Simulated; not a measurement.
Reactions of BFH4OSSi, SMILES `O[SiH2]SBF`.

Program: an electronic-structure code. Geometries: PBE0-D4/def2-TZVP. ΔE: electronic, gas phase. CCSD(T)/CBS adds triple-zeta CCSD(T) − MP2 to the extrapolated MP2 energy (def2 sets, frozen cores). This one scheme is used for every species. DFT in def2-TZVPP. For Ga outer-core shells are correlated without core-valence functions, which leaves a few kJ/mol of doubt a bond. Scalar relativity is left out up to krypton. One conformer a species, not always the lowest.

```tsv
reaction	MP2/CBS(def2) (kJ/mol)	ωB97M-V (kJ/mol)	HF/CBS(def2) (kJ/mol)	CCSD/CBS(def2) (kJ/mol)
`O[SiH2]SBF` + H₂ → `BF` + `O[SiH2]S`	65	58	28	52
`O[SiH2]SBF` + H₂O → `OBF` + `O[SiH2]S`	-69	-79	-96	-76
`O[SiH2]SBF` + `BC` → `CBBF` + `O[SiH2]S`	110	102	96	98
`O[SiH2]SBF` + `C=C(N)[SiH2][SiH3]` → `C=C(N)BF` + `O[SiH2]S[SiH2][SiH3]`	-23	-20	-25	-23
`O[SiH2]SBF` + `O[SiH2]F` → `O[SiH2]O[SiH2]F` + `FBS`	-59	-62	-88	-67
`O[SiH2]SBF` + `CC(O)=S` → `CC(=S)O[SiH2]O` + `FBS`	-8	-10	-23	-14
`O[SiH2]SBF` + `N[SiH2][SiH3]` → `O[SiH2]N[SiH2][SiH3]` + `FBS`	-12	-16	-17	-16
`O[SiH2]SBF` + `C=C[SiH](O)O` → `C=C[SiH](O)O[SiH2]O` + `FBS`	-61	-65	-83	-68
`O[SiH2]SBF` + `[NH2][GaH][OH]` → `[NH2][GaH][O][SiH2]O` + `FBS`	-66	-72	-89	-73
`O[SiH2]SBF` + CH₃OH → `COBF` + `O[SiH2]S`	-75	-81	-95	-81
```

Q: Give the CCSD(T)/CBS values in the same order. (Estimate.)

A: the program gave: 58, -73, 101, -22, -63, -12, -15, -65, -71, -78 kJ/mol.

Largest T1 diagnostic: 0.017, for `CC(O)=S`.

Wall-clock times of runs on species here (2 to 15 atoms): PBE0-D4/def2-TZVPP single point (24 runs), 0.05 to 7.5 s each on 2 to 4 threads, plus one NVIDIA H100 GPU for 3 of the runs; PBE0-D4/def2-TZVP vibrational analysis (17 runs), 0.15 s to 3.7 min each on 2 to 4 threads. They ran on various AMD EPYC, Arm Neoverse and Intel Xeon processors (where recorded). Some hosts and some GPUs were shared, so the times are rough. The program was a development build.
